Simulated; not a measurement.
The gradient vanishes at this geometry of MoH4.

```xyz
5

Mo     0.2073    -0.2018     0.5986
H      1.5579     0.3966    -0.2043
H     -0.1372     1.2453    -0.1041
H     -1.2477     0.1234    -0.0968
H     -0.3802    -1.5634    -0.1936
```
Charge 0, spin multiplicity 1.

### Question
Is this stationary point a minimum or a saddle point for CAM-B3LYP/def2-TZVP with def2 ECPs, unrestricted as run? Give the evidence from the Hessian.

### Answer
Minimum. Modes (cm⁻¹): 196, 523, 801, 822, 854, 1922, 1949, 2038, 2056. At this level the state lies 21.0 kcal/mol above the end found at multiplicity 3. With <S²> = 1.00, this M_S = 0 solution mixes singlet and triplet and is not a pure singlet. Spin–orbit coupling is left out, which matters for heavy atoms.
